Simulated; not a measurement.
Relaxation of CH7BClN (11 atoms, charge 0, multiplicity 1), to a largest force component of 0.03 eV/Å in at most 50 steps.

Level of theory: RKS BLYP-D4/6-31G*.

```xyz
11
Properties=species:S:1:pos:R:3
B 0.014 -0.475 -0.455
N -0.043 -0.084 2.256
H -0.845 0.064 2.880
H 0.767 0.380 2.689
H 0.989 0.216 -0.539
C -1.421 -0.068 -0.928
H -2.221 -0.739 -0.579
H -1.668 0.972 -0.656
H -1.426 -0.107 -2.038
Cl 0.360 -2.240 -0.052
H 0.162 -1.106 2.256
```

Q: Where does it end, and by what steps?

A: The forces met the threshold. After 16 steps the energy has fallen by 0.848 eV; H4 moved furthest, 1.19 Å. Joined: B1–N2 (2.74 → 1.67 Å).

```json
{"step": "0", "energy less start (eV)": "0.0000", "largest force component (eV/Å)": "0.646", "accepted": "yes"}
{"step": "1", "energy less start (eV)": "-0.1393", "largest force component (eV/Å)": "0.874", "accepted": "yes"}
{"step": "2", "energy less start (eV)": "-0.3081", "largest force component (eV/Å)": "1.378", "accepted": "yes"}
{"step": "3", "energy less start (eV)": "-0.5742", "largest force component (eV/Å)": "1.026", "accepted": "yes"}
{"step": "4", "energy less start (eV)": "-0.6546", "largest force component (eV/Å)": "1.741", "accepted": "yes"}
{"step": "5", "energy less start (eV)": "-0.7511", "largest force component (eV/Å)": "0.242", "accepted": "yes"}
{"step": "6", "energy less start (eV)": "-0.7614", "largest force component (eV/Å)": "0.132", "accepted": "yes"}
{"step": "7", "energy less start (eV)": "-0.7687", "largest force component (eV/Å)": "0.066", "accepted": "yes"}
{"step": "8", "energy less start (eV)": "-0.7447", "largest force component (eV/Å)": "1.162", "accepted": "no"}
{"step": "9", "energy less start (eV)": "-0.7793", "largest force component (eV/Å)": "0.132", "accepted": "yes"}
{"step": "10", "energy less start (eV)": "-0.7905", "largest force component (eV/Å)": "0.274", "accepted": "yes"}
{"step": "11", "energy less start (eV)": "-0.7970", "largest force component (eV/Å)": "0.639", "accepted": "yes"}
{"step": "12", "energy less start (eV)": "-0.8394", "largest force component (eV/Å)": "0.159", "accepted": "yes"}
{"step": "13", "energy less start (eV)": "-0.8314", "largest force component (eV/Å)": "0.456", "accepted": "no"}
{"step": "14", "energy less start (eV)": "-0.8449", "largest force component (eV/Å)": "0.065", "accepted": "yes"}
{"step": "15", "energy less start (eV)": "-0.8466", "largest force component (eV/Å)": "0.166", "accepted": "yes"}
{"step": "16", "energy less start (eV)": "-0.8482", "largest force component (eV/Å)": "0.012", "accepted": "yes"}
```

```xyz
11
Properties=species:S:1:pos:R:3
B 0.028 -0.515 0.076
N -0.082 -0.283 1.727
H -0.929 -0.742 2.095
H -0.119 0.717 1.976
H 1.084 -0.008 -0.231
C -1.298 0.079 -0.602
H -2.230 -0.388 -0.229
H -1.391 1.175 -0.462
H -1.273 -0.095 -1.692
Cl 0.149 -2.418 -0.022
H 0.727 -0.709 2.200
```

Whether the end is a true minimum wasn't checked by a vibrational analysis.

Run time: 39 s on 1 thread of AMD EPYC 7B13 (Zen 3), on a shared host, peak memory 0.17 GiB.
